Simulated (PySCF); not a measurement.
The PySCF input:
```python
from pyscf import gto, scf, dft, tdscf

mol = gto.Mole()
mol.atom = '''
    O    -0.614047    1.192165   -0.514876
    S    -0.120925   -0.004792   -0.000415
    O    -0.796444   -1.124718    0.458048
    O     1.393316   -0.123636    0.080167
    H     2.072202    0.526183   -0.180072
'''
mol.basis = '6-31g'
mol.charge = 1
mol.spin = 0
mol.verbose = 3
mol.build()

mf = dft.RKS(mol)
mf.xc = 'b3lyp'
mf.kernel()
td = mf.TDDFT()
td.nstates = 5
td.kernel()
td.analyze()
```

### Question
Estimate the lowest excitation energy found that B3LYP/6-31G, TDDFT run with PySCF returns for this input.

### Answer
4.80 eV

### Question
Predict the number of basis functions from B3LYP/6-31G, TDDFT.

### Answer
42

### Question
What is the computed excitation energies found (B3LYP/6-31G, TDDFT)?

### Answer
4.80, 5.81, 5.92, 6.27, 6.56 eV

### Question
Predict the HOMO-LUMO gap from B3LYP/6-31G, TDDFT.

### Answer
6.60 eV
